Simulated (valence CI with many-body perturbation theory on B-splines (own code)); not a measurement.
## Forbidden lines of Md LXXXIX

Method: configuration interaction combined with many-body perturbation theory (CI+MBPT): three valence electrons over a frozen Dirac-Fock core [Ne], a basis of 11 s, 11 p, 9 d, 7 f, 5 g, 2 h, 1 i functions for each j, with the one-electron correlation potential Σ1 (screened to all orders), the two-electron term Σ2, the three-electron term Σ3, Breit, model QED; selected single and double excitations, second order for the rest (own B-spline code, finite nucleus).

The last digits are not significant, and no measured levels were compared; by estimate large intervals hold to a few tenths of a per cent, small ones and those within an open d or f shell to about a per cent.

Lines 1 to 12 of 12 in falling wavelength, among levels below 357.63 Ry, chosen from the decays that carry over 1 % of a level's rate. Wavelengths and rates use the calculated energies. Electric multipoles are in the length gauge, E1 and E2 with the static RPA response of the core. S is in atomic units (e²a₀⁴ for E2 and M2, e²a₀⁶ for E3), for M1 in squared Bohr magnetons. Weak lines are less certain than strong ones. Lines between different terms over intervals too small for the method are left out, as are lines whose strength nearly cancels.

Levels are named by their leading jj configuration (3d3/2^4 stands for four electrons in 3d with j = 3/2), which in mixed levels can hold well under half, so a name can repeat and another be missing. Letters in brackets count levels of one name in rising energy.

| λ vac (nm) | Upper | Lower | Type | A (s⁻¹) | S (a.u.) |
| --- | --- | --- | --- | --- | --- |
| 0.7484 | (3s 3p3/2 3d5/2) J=9/2 | (3s 3p1/2 3d5/2) J=7/2 | M1 | 2.08e+10 | 3.23e+00 |
| 0.7484 | (3s 3p3/2 3d5/2) J=9/2 | (3s 3p1/2 3d5/2) J=7/2 | E2 | 8.60e+08 | 1.80e-04 |
| 0.7462 | (3s 3p1/2 3p3/2) J=3/2 [a] | (3s 3p1/2^2) J=1/2 | M1 | 2.18e+10 | 1.34e+00 |
| 0.7377 | (3s 3p3/2 3d5/2) J=9/2 | (3s 3p1/2 3d5/2) J=5/2 [a] | E2 | 1.64e+09 | 3.21e-04 |
| 0.7336 | (3s 3p1/2 3p3/2) J=5/2 | (3s 3p1/2^2) J=1/2 | E2 | 2.23e+09 | 2.54e-04 |
| 0.7246 | (3s^2 3p3/2) J=3/2 | (3s^2 3p1/2) J=1/2 | M1 | 2.10e+10 | 1.18e+00 |
| 0.7246 | (3s^2 3p3/2) J=3/2 | (3s^2 3p1/2) J=1/2 | E2 | 2.77e+09 | 1.98e-04 |
| 0.5492 | (3s 3p1/2 3d3/2) J=3/2 [a] | (3s^2 3p1/2) J=1/2 | E2 | 1.88e+09 | 3.36e-05 |
| 0.5419 | (3s 3p1/2 3d3/2) J=5/2 | (3s^2 3p1/2) J=1/2 | E2 | 7.13e+09 | 1.78e-04 |
| 0.5355 | (3p1/2^2 3d3/2) J=3/2 | (3s 3p1/2^2) J=1/2 | E2 | 1.13e+10 | 1.77e-04 |
| 0.4643 | (3s 3p1/2 3d5/2) J=5/2 [b] | (3s^2 3p1/2) J=1/2 | E2 | 2.61e+10 | 3.02e-04 |
| 0.4620 | (3p1/2^2 3d5/2) J=5/2 | (3s 3p1/2^2) J=1/2 | E2 | 2.25e+10 | 2.53e-04 |

Cost: the calculation behind this took 82 s on one thread of Arm Neoverse V2. The host was shared with other jobs, which can slow a run.
